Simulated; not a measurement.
Reactions of F$_{3}$ISi, SMILES `F[Si](F)(F)I`.

Gas-phase electronic energies from the program, PBE0-D4/def2-TZVP geometries. CBS: MP2 limit from def2 TZ/QZ plus the TZ coupled-cluster correction, frozen cores. This one scheme is used for every species, atoms too. DFT in def2-TZVPP. Open shells (•) are unrestricted, without spin–orbit coupling. Spin–orbit coupling would lower the free atoms: a little for F, Si; strongly for I. Elements past krypton have def2 core potentials. For I outer-core shells are correlated without core-valence functions, so the limit isn't a true one: a few kJ/mol of doubt a bond, and 10 to 20 or more in all where bonds break to atoms. One conformer a species, not always the lowest.

```tsv
reaction	CCSD(T)/CBS(def2) (kJ/mol)
`F[Si](F)(F)I` + `N[SiH](O)O` → `O[SiH](O)N[Si](F)(F)F` + HI	-17
`F[Si](F)(F)I` + CH₃OH → `CO[Si](F)(F)F` + HI	-46
`F[Si](F)(F)I` + HI → `F[Si](F)(I)I` + H–F	66
`F[Si](F)(F)I` + `OC(F)(Cl)Cl` → `F[Si](F)(Cl)I` + `OC(F)(F)Cl`	23
`F[Si](F)(F)I` + HCl → `F[Si](F)(Cl)I` + H–F	50
`F[Si](F)(F)I` + CH₄ → `C[Si](F)(F)I` + H–F	131
`F[Si](F)(F)I` + H–F → `F[Si](F)(F)F` + HI	?
`F[Si](F)(F)I` → `FI` + `F[Si]F`	?
`F[Si](F)(F)I` → 3 F• + I• + Si•	?
`F[Si](F)(F)I` + `C=CS` → `C=CS[Si](F)(F)F` + HI	17
```

Fill in the missing values. (Estimate.)

The calculation gave: `F[Si](F)(F)I` + H–F → `F[Si](F)(F)F` + HI: -74.4 kJ/mol; `F[Si](F)(F)I` → `FI` + `F[Si]F`: +530.0 kJ/mol; `F[Si](F)(F)I` → 3 F• + I• + Si•: +2076.2 kJ/mol.

Largest T1 diagnostic: 0.015, for `F[Si]F`.

Wall-clock times of runs on species here (2 to 12 atoms): PBE0-D4/def2-TZVPP single point (19 runs), 0.15 to 6 s each on 2 to 4 threads, plus one NVIDIA H100 GPU for 2 of the runs; PBE0-D4/def2-TZVP vibrational analysis (18 runs), 1.2 s to 4.2 min each on 2 to 4 threads, plus one NVIDIA H100 GPU for one of the runs. They ran on various AMD EPYC, Arm Neoverse and Intel Xeon processors (where recorded). Some hosts and some GPUs were shared with other jobs. The program was a development build.
